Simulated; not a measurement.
A set of 12 reactions (redistribution), with CCSD(T)/CBS values in kJ/mol:

| reaction | ΔE |
| --- | --- |
| `[SiH3]N[SiH3]` + `NB1B[SiH2]1` → `[SiH3]B1B[SiH2]1` + `NN[SiH3]` | 318.5 |
| `[NH2][Sn][SH]` + `NC[SiH2]S` → `[SH][Sn][SH]` + `NC[SiH2]N` | -49.3 |
| `C[O][GeH]([SH])[Cl]` + `O[SiH2][CH2][GeH2][OH]` → `C[O][GeH2][SH]` + `[OH][GeH2][CH2][SiH](O)Cl` | -31.0 |
| `N[SiH2]F` + `Cl[SiH2][S][GeH3]` → `N[SiH2][S][GeH3]` + `F[SiH2]Cl` | 9.4 |
| `C[O][Y]([OH])[OH]` + `[O]=[Mo]([OH])([OH])([Cl])[Cl]` → `[OH][Y]([OH])[OH]` + `C[O][Mo](=[O])([OH])([Cl])[Cl]` | -27.6 |
| `OC[SiH2]S` + `CBOC=O` → `O=CO[SiH2]CO` + `CBS` | -9.2 |
| `C[SiH]1SB1N` + `O=C/C=[CH]/[AlH2]` → `C[SiH]1BS1` + `N/[C]([AlH2])=C\C=O` | 140.0 |
| `OP[SiH3]` + `C=C(S)[SiH2][SiH3]` → `OP[SiH2][SiH3]` + `C=C([SiH3])S` | -3.1 |
| `CC[Si](F)(F)F` + `CN[SiH](F)Br` → `CN[Si](F)(F)F` + `CC[SiH](F)Br` | 3.9 |
| `CCOBS` + `FC(F)[SiH3]` → `CCOBF` + `FC([SiH3])S` | -101.7 |
| `C=N[SiH](N)[SiH3]` + `O/C=C/[SiH2]O` → `O[SiH2]/C=C/[SiH3]` + `C=N[SiH](N)O` | -167.9 |
| `S[SiH2][SiH2]CCl` + `C#CB(C)C` → `C[SiH2][SiH2]S` + `C#CB(C)CCl` | -8.9 |

Isolated molecules relaxed with PBE0-D4/def2-TZVP; ΔE leaves out vibrations. CCSD(T)/CBS adds triple-zeta CCSD(T) − MP2 to the extrapolated MP2 energy (def2 sets, frozen cores). This one scheme is used for every species. Double bonds are as drawn, so ΔE can hold a change between cis and trans. Functionals use def2-TZVPP. B3LYP here is the variant with VWN-RPA as its local correlation; programs differ in this. Elements past krypton have def2 core potentials. For Br, Ge, Mo, Sn, Y outer-core shells are correlated without core-valence functions, which leaves a few kJ/mol of doubt a bond. Scalar relativity is left out up to krypton. One conformer a species, not always the lowest.

Question: Give the mean, mean absolute and largest difference (level minus CCSD(T)/CBS, kJ/mol) for: B3LYP-D4, ωB97X-V, B2PLYP, PBE, PBE0, B3LYP, HF/def2-TZVPP, CCSD/def2-TZVPP, CCSD(T)/def2-TZVPP, MP2/def2-QZVPP, SCS-MP2/def2-QZVPP, HF/CBS(def2), MP2/CBS(def2), CCSD/CBS(def2). (An estimate is asked.)

Answer: The calculation gave: 
```tsv
level	mean	mean absolute	largest
B3LYP-D4	1.7	4.5	13.2
ωB97X-V	2.0	3.7	14.7
B2PLYP	1.3	2.7	10.2
PBE	2.1	8.9	39.5
PBE0	2.0	6.3	28.1
B3LYP	2.5	4.8	13.8
HF/def2-TZVPP	3.9	8.3	35.4
CCSD/def2-TZVPP	1.6	2.3	7.0
CCSD(T)/def2-TZVPP	0.8	1.7	3.5
MP2/def2-QZVPP	-1.0	2.5	-8.0
SCS-MP2/def2-QZVPP	0.1	2.2	8.1
HF/CBS(def2)	3.8	8.5	36.7
MP2/CBS(def2)	-1.3	2.7	-8.8
CCSD/CBS(def2)	0.8	1.7	5.7
```

The largest T1 diagnostic in the set is 0.024, for `[O]=[Mo]([OH])([OH])([Cl])[Cl]` (customary mark 0.02).

CCSD(T)/CBS is a level of theory with its own doubt, and the functionals carry their triple-zeta basis error, so these figures describe this set and don't rank the functionals.

Wall times of runs on species here (5 to 13 atoms): PBE0-D4/def2-TZVPP single point (48 runs), 1.6 to 11 s each on 2 to 4 threads, plus one NVIDIA H100 GPU for 3 of the runs; wB97X-V/def2-TZVPP single point (48 runs), 3.3 to 20 s each on 2 to 4 threads, plus one NVIDIA H100 GPU for 3 of the runs; PBE0-D4/def2-TZVP relaxation (48 runs), 12 s to 3.9 min each on 2 to 4 threads, plus one NVIDIA H100 GPU for 7 of the runs; PBE0-D4/def2-TZVP vibrational analysis (28 runs), 21 s to 6.4 min each on 2 to 4 threads, plus one NVIDIA H100 GPU for one of the runs. They ran on various AMD EPYC, Arm Neoverse and Intel Xeon processors (where recorded). Some hosts and some GPUs were shared with other jobs. The program was a development build.
